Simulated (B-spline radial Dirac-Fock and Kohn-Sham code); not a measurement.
# Elastic scattering of 73.5 eV electrons by atomic polonium

These are calculated numbers from a radial atomic solver; the model is relativistic (Dirac) partial waves in the static field of the Dirac-Fock atom with Furness-McCarthy exchange, without polarisation or absorption potentials. Below a few hundred eV the neglected polarisation potential matters, most of all at small angles.

```tsv
θ (°)	dσ/dΩ (Å²/sr)	Sherman function
0	11.6	0.000
10	7.61	-0.016
20	2.81	-0.034
30	1.54	0.016
40	1.22	0.102
50	0.740	0.194
60	0.383	0.241
70	0.278	0.037
80	0.299	-0.196
90	0.343	-0.257
100	0.407	-0.185
110	0.468	-0.081
120	0.430	-0.003
130	0.245	0.065
140	0.0486	0.211
150	0.0893	-0.069
160	0.464	-0.038
170	0.953	-0.015
180	1.18	0.000
```

The total elastic cross section is 8.37 Å², the first transport cross section 4.63 Å² and the second, weighted with (3/2) sin²θ, 5.46 Å². The mean deflection is ⟨1 − cos θ⟩ = 0.554, and 26 % of the collisions scatter beyond 90°.

On this grid of angles the cross section has minima near 70°, 140°, from interference among the few low partial waves with large phase shifts.
